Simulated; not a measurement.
Compare A (`C=C[CH2][GeH2][F]`) with its isomer B (`C/[C]([GeH3])=C\F`).

Isolated molecules relaxed with PBE0-D4/def2-TZVP; ΔE leaves out vibrations. CCSD(T)/CBS is the MP2 limit (def2-TZVPP, def2-QZVPP) plus CCSD(T) − MP2 in def2-TZVPP, frozen cores. DFT in def2-TZVPP. B3LYP here is the variant with VWN-RPA as its local correlation; programs differ in this. For Ge outer-core shells are correlated without core-valence functions, which leaves a few kJ/mol of doubt a bond. Scalar relativity is left out up to krypton. Each species was taken in one conformer, which may not be the lowest.

Q: Which is lower in electronic energy at CCSD(T)/CBS, and by how much? (An estimate is asked.)

A: Computed: A, by 131.3 kJ/mol.

Q: Give E(B) − E(A) in kJ/mol with MP2/def2-TZVPP, B3LYP, ωB97M-V, CCSD/def2-TZVPP, PBE-D4, PBE0-D4, CCSD(T)/def2-TZVPP. (An estimate is asked.)

A: Computed: MP2/def2-TZVPP 135.1, B3LYP 126.7, ωB97M-V 125.1, CCSD/def2-TZVPP 130.4, PBE-D4 114.7, PBE0-D4 119.2, CCSD(T)/def2-TZVPP 128.0. None reverses the order clearly.

Largest T1 diagnostic: 0.012.

In def2-TZVPP, CCSD(T) changes the Hartree–Fock value by −10.9 kJ/mol (the triples alone add −2.3 kJ/mol) and MP2 changes it by −3.8 kJ/mol. From PBE to PBE0 (25 % exact exchange), in def2-TZVPP and without D4, E(B) − E(A) moves by +4.3 kJ/mol.

Wall times of runs on species here (12 atoms): PBE-D4/def2-TZVPP single point (2 runs), 2.9 to 3.1 s each; B97M-V/def2-TZVPP single point, 13 s; PBE0-D4/def2-TZVP relaxation (2 runs), 35 to 83 s each; CCSD(T)/def2-TZVPP single point (2 runs), 6.4 to 6.5 min each. They ran on 4 threads of Arm Neoverse V1. The hosts were shared, and the program was a development build.
